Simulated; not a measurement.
Consider the formal exchange of groups at a Ge–C bond: `O=[C](O)[GeH3]` + `C#N` → `N#[C][GeH3]` + `O=CO`.

Program: an electronic-structure code. Geometries: PBE0-D4/def2-TZVP. ΔE: electronic, gas phase. CCSD(T)/CBS adds triple-zeta CCSD(T) − MP2 to the extrapolated MP2 energy (def2 sets, frozen cores). This one scheme is used for every species. For Ge outer-core shells are correlated without core-valence functions, which leaves a few kJ/mol of doubt a bond. Scalar relativity is left out up to krypton. Each species was taken in one conformer, which may not be the lowest.

```
         species  CCSD(T)/CBS(def2) energy (Eh)
`O=[C](O)[GeH3]`                    -2266.90720
           `C#N`                      -93.32098
   `N#[C][GeH3]`                    -2170.64236
          `O=CO`                     -189.60296
```

(1) Work out ΔE.

(2) What do rigid-rotor, harmonic-oscillator terms from PBE0-D4/def2-TZVP frequencies (298.15 K, 1 bar) make of the CCSD(T)/CBS value? (Estimate.)

Largest T1 diagnostic among the species: 0.016.

Results:

(1) ΔE = (-2170.64236) + (-189.60296) − (-2266.90720) − (-93.32098) = -0.01714 Eh = -10.8 kcal/mol.

(2) The program gave: ΔZPE = +1.2 kcal/mol, ΔH = -9.9 kcal/mol, ΔS = -6 J/(mol·K), ΔG = -9.5 kcal/mol. Modes under 50 cm⁻¹ make the entropy rough.

From PBE to PBE0 (25 % exact exchange), in def2-TZVPP and without D4, ΔE moves by −1.3 kcal/mol. At CCSD(T), def2-SVP lies −0.9 kcal/mol from the extrapolated value and def2-TZVPP −0.7 kcal/mol. In def2-TZVPP, CCSD(T) changes the Hartree–Fock value by +3.2 kcal/mol (the triples alone add +0.5 kcal/mol) and MP2 changes it by +2.7 kcal/mol.

Wall times of runs on species here (3 to 8 atoms): CCSD(T)/def2-SVP single point (4 runs), 0.25 to 6.5 s each; PBE0-D4/def2-TZVPP single point (4 runs), 0.3 to 3.3 s each; PBE0-D4/def2-TZVP relaxation (4 runs), 1.3 s to 2.2 min each; CCSD(T)/def2-TZVPP single point (4 runs), 0.6 s to 2.1 min each; PBE0-D4/def2-TZVP vibrational analysis (4 runs), 3.6 s to 2.2 min each. They ran on 2 to 4 threads of AMD EPYC or Arm Neoverse V1 (where recorded). Some hosts were shared, and the program was a development build.
